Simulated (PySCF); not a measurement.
Quadrupolar nuclei of Ag(py)(SiH3) in NMR

Compound: Ag(py)(SiH3), C5H8AgNSi (singlet state).
Geometry (PBE0-D3(BJ)/def2-SVP, Å), atoms numbered from 1 in this order:
```xyz
16
C5H8AgNSi angstrom
Ag     0.0242    0.0070   -1.9163
N      0.0130   -0.0080    0.3237
C     -1.0949    0.3198    0.9966
C     -1.1556    0.3190    2.3863
C     -0.0165   -0.0372    3.1035
C      1.1375   -0.3784    2.4031
C      1.1065   -0.3502    1.0127
H     -1.9664    0.5940    0.3959
H     -2.0829    0.5942    2.8909
H     -0.0280   -0.0486    4.1960
H      2.0542   -0.6646    2.9215
H      1.9910   -0.6113    0.4252
Si     0.0003    0.0489   -4.3069
H      1.3119    0.4540   -4.9272
H     -1.0049    1.0044   -4.8947
H     -0.3238   -1.2771   -4.9439
```

Computed at PBE0/pcSseg-1 (def2-TZVP on Ag) (PySCF, non-relativistic but for the core potentials past Kr):

| atom | environment | nucleus | spin I | Q (b) | CQ = χzz (MHz) | η |
| --- | --- | --- | --- | --- | --- | --- |
| N2 | nitrogen bonded to Ag and 2 C | 14N | 1 | 0.02044 | -3.862 | 0.273 |

Q: Which field gradients stand behind these couplings (CQ in MHz = 234.96 × Q in b × Vzz in au)?

A: Vxx = −Vzz(1 − η)/2 and Vyy = −Vzz(1 + η)/2, in au:

```
atom  Vxx (au)  Vyy (au)  Vzz (au)  Vzz (10²¹ V/m²)
  N2     0.292     0.512    -0.804            -7.81
```

Q: PQ = |CQ|√(1 + η²/3), νQ = 3|CQ|/[2I(2I − 1)], ν0 = |g|·7.62259 MHz/T·B with g(14N) = 0.40376: values at 11.75 T?

A: 
```csv
atom,PQ (MHz),νQ (MHz),ν0 (MHz),νQ/ν0
N2,3.909,5.793,36.16,0.160
```

For N2: PQ = 3.862 × 1.0123, νQ = 3.862 × 1.5000, ν0 = 3.0777 MHz/T × 11.75 T.

Q: Take a correlation time of 15 ps, isotropic tumbling and extreme narrowing. What quadrupolar relaxation rates and linewidths follow?

A: 1/T1 = 1/T2 = (3π²/10)(2I + 3)/[I²(2I − 1)] × PQ² × τc; the width is 1/(πT2).

| site | spin factor (2I + 3)/[I²(2I − 1)] | 1/T1 (s⁻¹) | T1 (ms) | linewidth (Hz) |
| --- | --- | --- | --- | --- |
| 14N at N2 | 5.000 | 3390 | 0.295 | 1080 |

Isolated species at its PBE0-D3(BJ)/def2-SVP geometry, gas phase. Atoms past krypton carry effective core potentials; spin–orbit coupling is left out. With so small a basis the couplings can be 20 % off.

The PBE0/pcSseg-1 Ag:def2-TZVP NMR shielding run behind this (16 atoms in its input) took 53 s on one thread of Arm Neoverse V1, with a peak memory of 1.2 GiB. The host was shared with other jobs, which can slow a run.
